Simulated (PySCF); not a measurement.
## Nuclear quadrupole coupling in `CN(C)C(=O)CO[SiH2]O[SiH3]`

Species: C4H13NO3Si2.
Cartesian coordinates in Å at the GFN2-xTB level; atoms count from 1:
```xyz
23
C4H13NO3Si2 angstrom
C     -3.3307    0.7893   -0.3377
N     -2.3005   -0.1965   -0.0828
C     -2.7336   -1.5469    0.1909
C     -1.0116    0.1787   -0.0786
O     -0.6543    1.3247   -0.3002
C      0.0265   -0.8873    0.2176
O      1.2975   -0.3710    0.2035
Si     1.7358    1.1785   -0.0897
O      3.3514    1.0513    0.0945
Si     4.7410    0.2523    0.1652
H     -3.8848    0.5347   -1.2431
H     -2.8489    1.7556   -0.4704
H     -4.0214    0.8419    0.5057
H     -3.8110   -1.5988    0.0550
H     -2.2648   -2.2602   -0.4892
H     -2.4986   -1.8410    1.2167
H     -0.1782   -1.3256    1.2053
H     -0.0498   -1.6862   -0.5347
H      1.4022    2.1126    0.9745
H      1.5910    1.5816   -1.4811
H      5.1073   -0.2057   -1.1785
H      5.6939    1.2412    0.6703
H      4.6369   -0.8961    1.0697
```

Field gradients from the PBE0/pcSseg-1 density (PySCF, non-relativistic), principal values in atomic units, ordered |Vxx| ≤ |Vyy| ≤ |Vzz|:

```json
{"atom": "N2", "Vxx": "0.4628", "Vyy": "0.5502", "Vzz": "-1.0130"}
{"atom": "O5", "Vxx": "0.4150", "Vyy": "0.8496", "Vzz": "-1.2646"}
{"atom": "O7", "Vxx": "-0.5040", "Vyy": "-1.2639", "Vzz": "1.7678"}
{"atom": "O9", "Vxx": "-0.4380", "Vyy": "-0.6245", "Vzz": "1.0626"}
```

Question: Find the asymmetry η = (Vxx − Vyy)/Vzz and the couplings χ = eQV/h (234.96 MHz × Q in barn × V in au), with Q(14N) = 0.02044 b, Q(17O) = −0.0256 b.

Answer: 
```tsv
atom	environment	nucleus	η	χzz (MHz)	χxx (MHz)	χyy (MHz)
N2	amide nitrogen	14N	0.09	-4.865	2.223	2.643
O5	amide oxygen	17O	0.34	7.61	-2.50	-5.11
O7	silyl ether oxygen	17O	0.43	-10.63	3.03	7.60
O9	siloxane oxygen	17O	0.18	-6.39	2.63	3.76
```

The tensor is traceless: Vxx + Vyy + Vzz = 0.

Question: What is Vzz at N2 in SI units (1 au = 9.71736 × 10²¹ V/m²)?

Answer: -1.0130 au = -9.844 × 10²¹ V/m².

Question: What couplings would deuterons (Q(2H) = 0.00286 b) have in place of the hydrogens, at this geometry?

Answer: 
| atom | bonded to | bond length (Å) | Vzz (au) | η | χzz (kHz) |
| --- | --- | --- | --- | --- | --- |
| H11 | C1 | 1.092 | 0.3018 | 0.07 | 203 |
| H12 | C1 | 1.088 | 0.2974 | 0.05 | 200 |
| H13 | C1 | 1.091 | 0.3018 | 0.07 | 203 |
| H14 | C3 | 1.087 | 0.3060 | 0.08 | 206 |
| H15 | C3 | 1.091 | 0.2997 | 0.06 | 201 |
| H16 | C3 | 1.093 | 0.2976 | 0.06 | 200 |
| H17 | C6 | 1.100 | 0.2825 | 0.07 | 190 |
| H18 | C6 | 1.100 | 0.2826 | 0.07 | 190 |
| H19 | Si8 | 1.455 | 0.1666 | 0.05 | 112 |
| H20 | Si8 | 1.456 | 0.1658 | 0.04 | 111 |
| H21 | Si10 | 1.466 | 0.1586 | 0.02 | 107 |
| H22 | Si10 | 1.463 | 0.1613 | 0.01 | 108 |
| H23 | Si10 | 1.465 | 0.1591 | 0.02 | 107 |

One conformer (not necessarily the lowest) at the GFN2-xTB geometry, without solvent, vibrations or thermal averaging. GFN2-xTB bond lengths can be off by several hundredths of an ångström, more for odd bonds, and the gradients follow them. With a basis this small, the couplings can be 20 % off.

The run behind these numbers computed NMR shieldings as well. Time: 2.3 min (with the writing of density and orbital grids); peak memory 1.2 GiB. Hardware: one thread of an Arm Neoverse N1, no GPU, shared host with 64 logical CPUs at a one-minute load of 59.
